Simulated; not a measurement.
Results of a calculation; reference values are marked as such.
Sm20+, 42 electrons, occupied as [Kr] 4d6 (the NIST ground configuration). Code: a radial shooting solver on a logarithmic mesh with Libxc functionals. Model: Dirac Kohn-Sham, PBE, spin-unpolarised, spherical densities, finite nucleus; open shells fill j = l - 1/2 first; Fermi nuclear charge, rms radius 5.0819 fm.

Unscreened Slater integrals over Kohn-Sham orbitals (eV). Large and small components are both included. Empty in this configuration: 4f5/2.

integral          value
F0(4d5/2,4d5/2)  41.097
F2(4d5/2,4d5/2)  21.099
F4(4d5/2,4d5/2)  14.308
F0(4d5/2,4d3/2)  41.325
F2(4d5/2,4d3/2)  21.198
G2(4d5/2,4d3/2)  21.150
G4(4d5/2,4d3/2)  14.344
F0(4d5/2,4p3/2)  41.601
F2(4d5/2,4p3/2)  21.515
G1(4d5/2,4p3/2)  27.041
G3(4d5/2,4p3/2)  17.201
F0(4d5/2,4p1/2)  42.378
G3(4d5/2,4p1/2)  17.476
F0(4d5/2,4f5/2)  41.025
F2(4d5/2,4f5/2)  20.779
F4(4d5/2,4f5/2)  13.597
G1(4d5/2,4f5/2)  22.984
G3(4d5/2,4f5/2)  15.344
G5(4d5/2,4f5/2)  11.129
F0(4d3/2,4d3/2)  41.557
F2(4d3/2,4d3/2)  21.307
F0(4d3/2,4p3/2)  41.835
F2(4d3/2,4p3/2)  21.619
G1(4d3/2,4p3/2)  27.063
G3(4d3/2,4p3/2)  17.238
F0(4d3/2,4p1/2)  42.631
G1(4d3/2,4p1/2)  27.835
F0(4d3/2,4f5/2)  41.261
F2(4d3/2,4f5/2)  20.928
G1(4d3/2,4f5/2)  23.348
G3(4d3/2,4f5/2)  15.544
F0(4p3/2,4p3/2)  42.201
F2(4p3/2,4p3/2)  22.176
F0(4p3/2,4p1/2)  43.002
G2(4p3/2,4p1/2)  22.380
F0(4p3/2,4f5/2)  41.595
F2(4p3/2,4f5/2)  21.381
G2(4p3/2,4f5/2)  18.187
G4(4p3/2,4f5/2)  13.022
F0(4p1/2,4p1/2)  43.874
F0(4p1/2,4f5/2)  42.414
G2(4p1/2,4f5/2)  18.995
F0(4f5/2,4f5/2)  41.493
F2(4f5/2,4f5/2)  21.790
F4(4f5/2,4f5/2)  14.174

The calculation behind this took 0.16 s (wall time) on one thread (processor not recorded).
